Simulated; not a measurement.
Consider the substitution at a C–Si bond: `C[SiH]1[SiH2]O[SiH2]1` + `CCCCS` → `CCCCSC` + `O1[SiH2][SiH2][SiH2]1`.

Gas-phase electronic energies from the program, PBE0-D4/def2-TZVP geometries. CCSD(T)/CBS is the MP2 limit (def2-TZVPP, def2-QZVPP) plus CCSD(T) − MP2 in def2-TZVPP, frozen cores. Functionals use def2-TZVPP. One conformer a species, not always the lowest.

```json
{"level": "PBE-D4", "ΔE (eV)": "0.42"}
{"level": "PBE0-D4", "ΔE (eV)": "0.43"}
{"level": "ωB97X-V", "ΔE (eV)": "0.42"}
{"level": "HF/CBS(def2)", "ΔE (eV)": "0.46"}
```

What does CCSD(T)/CBS give? (An estimate is asked.)

The program gave: +0.43 eV. The listed levels differ from it by -0.01, 0.00, -0.01, 0.03 eV.

Largest T1 diagnostic among the species: 0.014.

CCSD(T)/CBS has its own doubt, a few kJ/mol and more with outer-core shells, so smaller differences from it don't rank the levels.

Wall-clock times of runs on species here: CCSD(T)/def2-TZVPP single point (4 runs), 10 s to 18 min each. They ran on 2 to 4 threads of AMD EPYC 7R13 or Arm Neoverse V1, plus one NVIDIA H100 GPU for one of the runs. Shared hosts and GPUs; development build.
